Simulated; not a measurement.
No14+, configuration [Hg] 5f7 6p1 (the NIST ground configuration). All-electron calculation, non-relativistic Kohn-Sham, PBE, spin-polarised, spherical densities, point nucleus; open shells are filled with parallel spins first (spin-orbit coupling, left out, can overturn this in heavy ions); relativity is left out, which matters for an element this heavy. Program: a radial shooting solver on a logarithmic mesh with Libxc functionals.

Unscreened Slater integrals over Kohn-Sham orbitals (hartree). They are taken over the spin-up orbitals.

integral,value
"F0(6p,6p)",0.70647
"F2(6p,6p)",0.39071
"F0(6p,6s)",0.72332
"G1(6p,6s)",0.50604
"F0(6p,5f)",0.82129
"F2(6p,5f)",0.33609
"G2(6p,5f)",0.13408
"G4(6p,5f)",0.11552
"F0(6p,5d)",0.84497
"F2(6p,5d)",0.30545
"G1(6p,5d)",0.079336
"G3(6p,5d)",0.082340
"F0(6s,6s)",0.74206
"F0(6s,5f)",0.85252
"G3(6s,5f)",0.14606
"F0(6s,5d)",0.87880
"G2(6s,5d)",0.097473
"F0(5f,5f)",1.1240
"F2(5f,5f)",0.58430
"F4(5f,5f)",0.39343
"F6(5f,5f)",0.29385
"F0(5f,5d)",1.1981
"F2(5f,5d)",0.62009
"F4(5f,5d)",0.41822
"G1(5f,5d)",0.77036
"G3(5f,5d)",0.48860
"G5(5f,5d)",0.35368
"F0(5d,5d)",1.2917
"F2(5d,5d)",0.68768
"F4(5d,5d)",0.47273

Derived for the open shells (J is the average intra-shell exchange parameter used in DFT+U). 5f: F4/F2 = 0.673, F6/F2 = 0.503, J = (286 F2 + 195 F4 + 250 F6)/6435 = 0.04931 hartree. 6p: J = F2/5 = 0.07814 hartree.

Timing: the run behind this took 0.23 s (wall time) on one thread (processor not recorded).
